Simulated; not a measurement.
Results of a calculation; reference values are marked as such.
Ra III, configuration [Xe] 4f14 5d10 6s1.5 6p6 7s0.5 (fractional occupations, a model configuration).

Code: a radial shooting solver on a logarithmic mesh with Libxc functionals. Model: Dirac Kohn-Sham, PW91, spin-unpolarised, spherical densities, finite nucleus; Fermi nuclear charge, rms radius 5.7211 fm.

Energy parts (eV):
part                       energy
total                  -681363.33
kinetic                 815272.28
electron-nucleus      -1740409.90
Hartree                 255835.01
exchange-correlation    -12060.72

Orbitals (lengths in bohr, moments of r in powers of bohr; r(90%) holds 90 % of the orbital's charge):
orbital	occ.	eigenvalue (eV)	r(90%)	small-component weight
1s1/2	2	-103923.4	0.0269	1.15e-01
2s1/2	2	-19093.73	0.0953	2.68e-02
2p1/2	2	-18399.79	0.0829	2.70e-02
2p3/2	4	-15324.09	0.0957	2.32e-02
3s1/2	2	-4747.127	0.232	9.14e-03
3p1/2	2	-4428.810	0.224	9.10e-03
3p3/2	4	-3728.734	0.248	8.00e-03
3d3/2	4	-3210.825	0.223	7.89e-03
3d5/2	6	-3065.626	0.229	7.60e-03
4s1/2	2	-1176.003	0.493	3.25e-03
4p1/2	2	-1034.010	0.497	3.16e-03
4p3/2	4	-855.7666	0.547	2.73e-03
4d3/2	4	-625.7562	0.561	2.52e-03
4d5/2	6	-592.6414	0.576	2.42e-03
4f5/2	6	-291.5700	0.602	2.07e-03
4f7/2	8	-283.3364	0.610	2.03e-03
5s1/2	2	-256.6706	1.04	9.84e-04
5p1/2	2	-203.7599	1.10	8.94e-04
5p3/2	4	-164.6062	1.21	7.54e-04
5d3/2	4	-87.5598	1.43	5.69e-04
5d5/2	6	-81.9844	1.48	5.38e-04
6s1/2	1.5	-49.4073	2.36	2.23e-04
6p1/2	2	-35.0936	2.69	1.74e-04
6p3/2	4	-29.0730	3.02	1.39e-04
7s1/2	0.5	-13.5160	5.53	4.54e-05
6d3/2	0	-13.1832	4.51	6.59e-05
6d5/2	0	-12.6982	4.65	6.20e-05
7p1/2	0	-10.2493	6.54	3.27e-05
7p3/2	0	-9.2700	7.08	2.78e-05

The highest occupied level is 7s1/2 at -13.516 eV. The density falls to 0.001 e/bohr^3 at r = 4.26 bohr.

Timing: the run behind this took 0.19 s of wall time on one thread (processor not recorded).
